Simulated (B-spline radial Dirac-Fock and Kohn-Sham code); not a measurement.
# The L3-M23M23 Auger spectrum of Lr³⁶⁺

System: the Lr³⁶⁺ ion, configuration [Kr] 4d10 4f14 5s2 5p5.

Input of the calculation (task.json; shells as n, l, electrons):

```json
{"items": [{
  "Z": 103,
  "q": 36,
  "cfg": [[1, 0, 2], [2, 0, 2], [2, 1, 6], [3, 0, 2], [3, 1, 6], [3, 2, 10], [4, 0, 2], [4, 1, 6], [4, 2, 10], [4, 3, 14], [5, 0, 2], [5, 1, 5]],
  "A": 266,
  "rrms": 5.9465,
  "do": ["binding", "quiet", "double"]
}]}
```

Command: `python xray_run.py task.json out`

Model: multi-electron Dirac-Fock with separately optimised hole states, Breit and Lamb-shift corrections added in first order. Program: an atomic code on a B-spline grid. The two-hole levels come from diagonalising the Coulomb interaction among the jj configurations; intensities are independent-particle Coulomb rates. Kinetic energies are from the vacuum level. No correlation. Open outer shells are spectators and are not coupled to the holes.

| kinetic energy (eV) | J | leading jj holes (weight) | leading LS term (weight) |
| --- | --- | --- | --- |
| 6052.7 | 0 | M2M2 (1.00) | ³P0 (0.66) |
| 7690.1 | 2 | M2M3 (1.00) | ¹D2 (0.67) |
| 7703.9 | 1 | M2M3 (1.00) | ³P1 (1.00) |
| 9296.2 | 0 | M3M3 (1.00) | ¹S0 (0.66) |
| 9324.5 | 2 | M3M3 (1.00) | ³P2 (0.67) |

The intensity is shared as follows: 9324.5 eV 38.5 %, 7690.1 eV 34.4 %, 7703.9 eV 15.0 %, 9296.2 eV 12.0 %, 6052.7 eV 0.1 %.

The strongest line, by its leading LS label ³P2, lies at 9324.5 eV. The mean weight of the leading component is 1.00 in jj and 0.73 in LS coupling, so jj labels describe these levels better.
